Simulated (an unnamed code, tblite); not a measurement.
Isomers of C$_{23}$⁺ (doublet), found by a short tight-binding search and relaxed with PBE-D4/def2-SVP in the unnamed code.

The xTB rows come from tblite. Correlated methods freeze 23 core orbitals. Single mean-field runs in def2-TZVP are fitted with def2-universal-jkfit.

Run but left out: HF/def2-SVP, r2SCAN-D4/def2-TZVP, PBE0-D4/def2-SVP, PBE0-D4/def2-TZVP, MP2/def2-SVP (A: ⟨S²⟩ 1.10 to 7.70, where a pure state has 0.75).

A further structure is left out (at the level of its geometry, ⟨S²⟩ 2.25, where a pure state has 0.75); at PBE0-D4/def2-TZVP its energy lies 2.08 eV below the lowest shown. A further structure is left out (at the level of its geometry, ⟨S²⟩ 1.35, where a pure state has 0.75); at PBE0-D4/def2-TZVP its energy lies 0.47 eV below the lowest shown.

A: At B97M-V/def2-TZVP the charge 1 doublet is spin-contaminated (final ⟨S²⟩ up to 0.88, 0.75 for a pure state). B: At PBE-D4/def2-SVP, PBE-D4/def2-TZVP the gap within one spin of the charge 1 doublet nearly closes, so an electron or hole may be smeared out by delocalisation error. At B97M-V/def2-TZVP the charge 1 doublet is spin-contaminated (final ⟨S²⟩ up to 0.85, 0.75 for a pure state).

Other spin states weren't relaxed.

A:

```xyz
23

C    -2.5823    0.1708    1.7016
C    -0.8992    0.5874   -0.2329
C     2.9703    2.4520    1.3087
C     0.0253    0.3984    1.6600
C    -2.9933   -2.0969    0.7288
C     1.6535    0.0144   -1.5078
C     0.1528   -1.8673   -1.3503
C    -1.2568   -2.1913   -1.1446
C     2.5805    2.0562    2.4897
C    -1.1605    0.3809   -1.6369
C    -1.1869   -1.0734   -2.0801
C     2.4979    1.8978    0.2264
C    -3.0592   -0.9790    1.4813
C    -2.1324   -2.4428   -0.1362
C     0.7873    0.0142   -2.6554
C     0.7965    0.7194    2.7145
C     0.0905   -1.3093   -2.7365
C     0.6190    0.2492    0.2305
C     1.7898    1.3482    3.2704
C    -1.3176    0.4968    1.1313
C     1.0399   -0.9599   -0.6161
C    -0.1285    1.0528   -2.3734
C     1.7131    1.0817   -0.4729
```

B:

```xyz
23

C    12.5604    6.6284   -1.0898
C   -12.5225   -6.7156    0.9899
C     1.1267    0.6331   -0.0550
C     6.8298    3.6277   -0.5337
C     3.4078    1.8359   -0.2366
C    11.4028    6.0149   -0.9652
C    -5.7004   -3.0104    0.4555
C     5.6907    3.0325   -0.4314
C    -2.2895   -1.1809    0.2014
C    -6.8324   -3.6216    0.5411
C    -9.0993   -4.8507    0.7152
C    -7.9682   -4.2367    0.6283
C    10.2548    5.4161   -0.8562
C    -4.5626   -2.3982    0.3701
C     9.1129    4.8201   -0.7470
C    -3.4283   -1.7898    0.2857
C     4.5469    2.4338   -0.3320
C     7.9736    4.2248   -0.6396
C   -10.2324   -5.4666    0.8033
C     2.2657    1.2347   -0.1443
C   -11.3711   -6.0861    0.8913
C    -0.0132    0.0298    0.0320
C    -1.1524   -0.5752    0.1171
```

Problem. Estimate which lies lowest at each level, and how far above it the others are (eV).

Solution. 
```csv
level,A,B
GFN1-xTB,3.59,0.00
GFN2-xTB,3.74,0.00
PBE-D4/def2-SVP,4.39,0.00
PBE-D4/def2-TZVP,5.04,0.00
B97M-V/def2-TZVP,6.40,0.00
RPA@PBE/def2-SVP,3.32,0.00
```
Point groups (tolerance 0.1 Å): A not assigned, B not assigned. Lower isomers may exist.

Cost: timed runs behind this (inputs of 23 atoms), on AMD EPYC 7R13, plus one NVIDIA H100 GPU: PBE-D4/def2-SVP single point in the unnamed code (2 runs), 22 to 29 s each on one NVIDIA H100 GPU, with 2 threads; B97M-V/def2-TZVP single point in the unnamed code (2 runs), 34 to 50 s each on one NVIDIA H100 GPU, with 2 threads; PBE-D4/def2-TZVP single point in the unnamed code (2 runs), 29 s to 1.7 min each on one NVIDIA H100 GPU, with 2 threads. The times give a sense of scale, and aren't a controlled comparison. The hosts and some GPUs were shared, and the unnamed code was a development build.
